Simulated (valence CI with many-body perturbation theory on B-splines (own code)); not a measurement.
## Questions on Cf33+

Computed by valence CI with perturbative core correlation (CI+MBPT): five valence electrons over a frozen Dirac-Fock core [Kr] 4d10 4f14, radial functions for each j: 9 s, 9 p, 8 d, 6 f, 3 g, 1 h, with the one-electron correlation potential Σ1 (screened to all orders), the two-electron term Σ2, the three-electron term Σ3, Breit, model QED; selected single and double excitations, second order for the rest (own B-spline code, finite nucleus).

No measured spectrum was set against this ion. As an estimate, large intervals hold to a few tenths of a per cent, small ones and those within an open d or f shell to about a per cent. The list stops below the first excitations out of the core.

Levels are named by their leading jj configuration (3d3/2^4 stands for four electrons in 3d with j = 3/2), which in mixed levels can hold well under half, so a name can repeat and another be missing.

Rates and lifetimes use the calculated energies. Strong lines usually hold to 10 to 20 %, long lifetimes can be off by a factor of two.

Task: What is the ground level?

Result: (5s^2 5p1/2^2 5p3/2) J=3/2, composition 48 % 5s2.5p3 2P° + 27 % 5s2.5p3 2D° + 25 % 5s2.5p3 4S°, g = 1.351.

Task: What are the static dipole polarisabilities of the lowest levels?

Result: (5s^2 5p1/2^2 5p3/2) J=3/2 0.0961 (tensor 0.0032) bohr³, of which the core gives 0.0188.

Task: Among levels below 220.94 eV, which E1 lines absorb most strongly from the ground level?

Result: to (5s 5p1/2^2 5p3/2^2) J=3/2 at 6.414 nm, f = 0.510; to (5s^2 5p1/2^2 5d5/2) J=5/2 at 8.456 nm, f = 0.500; to (5s 5p1/2^2 5p3/2^2) J=5/2 at 6.802 nm, f = 0.219.

Task: What is the ionisation energy?

Result: 1115.7 eV; NIST lists 1120 ± 60 eV (theoretical).

Task: Name the longest-lived excited levels whose lifetime is computed, and their main decay.

Result: (5s^2 5p1/2 5p3/2^2) J=5/2 at 105.81 eV lives 289 ns, mostly by E2 to (5s^2 5p1/2^2 5p3/2) J=3/2; (5s^2 5p1/2 5p3/2^2) J=1/2 at 110.57 eV lives 138 ns, mostly by M1 to (5s^2 5p1/2^2 5p3/2) J=3/2; (5s^2 5p1/2 5p3/2^2) J=3/2 at 102.14 eV lives 97.6 ns, mostly by M1 to (5s^2 5p1/2^2 5p3/2) J=3/2.

The run behind this needed 3.5 min of wall time on one thread of Intel Xeon Platinum 8375C (Ice Lake). The host was shared, so the time is rough.
